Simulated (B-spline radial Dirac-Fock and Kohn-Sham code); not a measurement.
## Binding energies of Ac³²⁺

System: the Ac³²⁺ ion, configuration [Kr] 4d10 4f11; nuclear rms radius 5.6697 fm (A = 227).

The run's input, task.json:

```json
{"items": [{
  "Z": 89,
  "q": 32,
  "cfg": [[1, 0, 2], [2, 0, 2], [2, 1, 6], [3, 0, 2], [3, 1, 6], [3, 2, 10], [4, 0, 2], [4, 1, 6], [4, 2, 10], [4, 3, 11]],
  "A": 227,
  "rrms": 5.6697,
  "do": ["binding"]
}]}
```

Command: `python xray_run.py task.json out`

Model: ΔSCF Dirac-Fock with Breit, self-energy and vacuum polarisation, finite nucleus, configuration average. Program: an atomic code on a B-spline grid. The model has no electron correlation. Energies are counted from the vacuum level.

All terms are in eV, carry their sign (relaxation lowers the binding energy) and add up to the binding energy; ⟨r⟩ is the mean radius of the orbital in the initial state.

```csv
subshell,−ε (Koopmans),relaxation,Gaunt,retardation,self-energy,vacuum polarisation,binding energy,⟨r⟩ (bohr)
K (1s),108556.1,-82.64,-472.44,45.21,-298.88,71.19,107818.5,0.014
L1 (2s),21034.6,-42.91,-56.85,4.36,-47.84,10.92,20902.3,0.059
L2 (2p1/2),20272.5,-48.29,-96.11,9.48,-3.49,1.12,20135.2,0.048
L3 (2p3/2),17016.1,-43.03,-62.17,14.48,-4.36,-0.32,16920.7,0.058
M1 (3s),6071.4,-18.31,-11.57,0.90,-11.32,2.55,6033.7,0.154
M2 (3p1/2),5727.6,-19.65,-19.39,1.63,-1.15,0.30,5689.3,0.145
M3 (3p3/2),4972.3,-17.07,-12.25,2.98,-1.19,-0.09,4944.7,0.163
M4 (3d3/2),4427.3,-20.20,-8.99,0.91,0.67,-0.10,4399.6,0.141
M5 (3d5/2),4272.5,-19.31,-6.45,0.98,0.27,-0.10,4247.9,0.146
N1 (4s),2249.2,-3.90,-3.13,0.28,-3.13,0.71,2240.1,0.332
N2 (4p1/2),2094.3,-4.04,-5.07,0.45,-0.31,0.08,2085.4,0.330
N3 (4p3/2),1888.6,-3.16,-3.09,0.81,-0.32,-0.02,1882.8,0.361
N4 (4d3/2),1638.9,-3.44,-1.99,0.22,0.16,-0.03,1633.8,0.355
N5 (4d5/2),1599.4,-3.15,-1.36,0.24,0.06,-0.02,1595.2,0.365
"N6,7 (4f)",1276.0,-3.71,-0.29,0.03,0.11,-0.02,1272.1,0.350
```

For the deepest level, K (1s), the Breit terms make up -0.396 % of the binding energy, QED -0.211 % and orbital relaxation -0.077 %.

Spin-orbit splittings: 2p 3214.5 eV, 3p 744.6 eV, 3d 151.7 eV, 4p 202.6 eV, 4d 38.68 eV.

Going to the tabulated ground configuration of the next ion removes an electron from N6,7 (4f), computed at 1272.1 eV. NIST lists 1240 ± 60 eV as the ionisation energy of this species (theoretical), -32.09 eV from the computed value, within the stated uncertainty.
